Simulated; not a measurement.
[W(SMe)(CO)5]- (C6H3O5SW⁻) was relaxed with r2SCAN-D4 (def2-SVP) in these states: charge -1 singlet, charge -1 triplet. The geometries follow in no particular order.

In the def2 sets W takes a core potential; there is no spin–orbit coupling.

A:

Cartesian coordinates in Å:
```
W 0.0447 -0.2532 0.8195
S 1.1706 1.2775 -0.9866
C 0.1768 1.0207 -2.4960
H 0.1940 -0.0308 -2.8314
H 0.5974 1.6425 -3.3049
H -0.8779 1.3142 -2.3553
C -0.8035 -1.4107 2.2016
O -1.3112 -2.0955 3.0055
C 0.2372 1.3142 2.1390
O 0.3465 2.2009 2.8772
C -0.0669 -1.7332 -0.6009
O -0.1156 -2.5612 -1.4123
C 1.9382 -0.8823 1.3222
O 3.0094 -1.2308 1.5940
C -1.7652 0.4936 0.1963
O -2.7746 0.9341 -0.1681
```

B:

```xyz
16

W     0.111    0.456   -0.675
S    -1.495   -1.195    0.410
C    -0.781   -1.654    2.023
H     0.213   -2.108    1.879
H    -1.439   -2.371    2.540
H    -0.654   -0.756    2.648
C     1.358    1.763   -1.561
O     2.086    2.519   -2.066
C    -1.536    1.570   -1.261
O    -2.445    2.212   -1.618
C     1.692   -0.721   -0.047
O     2.587   -1.378    0.327
C    -0.152   -0.565   -2.460
O    -0.291   -1.113   -3.482
C     0.310    1.408    1.152
O     0.437    1.933    2.191
```

**Question.** Judge from the bond lengths which geometry belongs to which state (an estimate).

**Answer.** A is the charge -1 singlet (W1–S2 2.622 Å, W1–C7 1.992 Å, W1–C13 2.058 Å); B is the charge -1 triplet (W1–S2 2.546 Å, W1–C7 2.012 Å, W1–C13 2.073 Å).

At r2SCAN-D4/def2-SVP the highest occupied level of the charge -1 triplet lies above zero (up to 1.30 eV). The electron is either unbound and held by the finite basis, or the level is raised by self-interaction error.

Timing: of two timed runs behind this (r2SCAN-D4/def2-SVP relaxation; inputs of 16 atoms), the shorter took 48 s of wall time and the longer 84 s, on 4 threads of Arm Neoverse V2. Launch command: `dft run in.yaml --threads 4 --pin off --events-out ev --progress --plain --max-ram 6963MiB`. The hosts were shared with other jobs. The program was a development build.
